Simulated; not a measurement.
## A barrier at the coupled-cluster level

Start structure (C3H11BS, singlet), relaxed at PBE0-D4/def2-TZVP:

```
16
angstrom
B -0.0454 -0.0368 0.4001
C 0.0084 1.5357 0.2772
C -1.4462 -0.7518 0.5200
C 1.2566 -0.8206 0.8220
H -0.6601 0.3382 -2.7461
S 0.2500 -0.5739 -2.3722
H -0.8129 1.9703 -0.2987
H -0.0935 1.9335 1.2979
H 0.9564 1.9246 -0.1039
H -1.7490 -0.6827 1.5753
H -1.4230 -1.8176 0.2797
H -2.2445 -0.2747 -0.0549
H 2.1854 -0.3860 0.4430
H 1.3201 -0.7644 1.9188
H 1.2344 -1.8846 0.5735
H 1.2633 0.2907 -2.5315
```

The step: C₃H₉B ([CH3][B]([CH3])[CH3]) + H₂S → C₂H₇BS ([CH3][B]([CH3])[SH]) + CH₄; bonds formed: B1–S6, C2–H5; bonds broken: B1–C2, H5–S6. Computed with an electronic-structure code (basis: def2-TZVPP and def2-QZVPP); correlated methods freeze the cores. Extrapolation: Hartree–Fock as exp(−7.88 √X), correlation as X^−2.97. Energies below are by CCSD(T) at an estimated basis limit (MP2 extrapolated from triple and quadruple zeta, plus CCSD(T) − MP2 in triple zeta).

What are the electronic barrier and the energy of the step, from the start structure to the end structure? (An estimate is asked for; the value comes from the calculation.)

The calculation gives: Barrier 1.017 eV; step energy -0.941 eV (downhill); reverse barrier, their difference, 1.958 eV. Barrier and step energy count from the start structure, the reverse barrier from the end structure.

The saddle point: One imaginary mode of 924i cm⁻¹.
```tsv
pair	start (Å)	saddle (Å)	end (Å)
B1–S6	2.84	2.10	1.80
C2–H5	3.32	1.44	1.09
B1–C2	1.58	1.75	3.70
H5–S6	1.34	1.61	3.34
```

Zero-point energy (harmonic, PBE0-D4): ZPE is 3.545 eV at the start and 3.576 eV at the saddle, so the barrier goes from 1.017 to 1.049 eV.

No T1 diagnostic of these runs exceeds 0.011.

Labels in which every atom is bracketed show which atoms are joined, not bond orders.

For scale, one of the runs: CCSD(T)/def2-TZVPP, 320 basis functions, launched by `dft run in.yaml --threads 8 --pin off --events-out ev --progress --plain --max-ram 19148MiB`. Hardware: 8 CPU threads of an Arm Neoverse V2, shared host. Wall time 3.6 min; peak host memory 13 GiB.
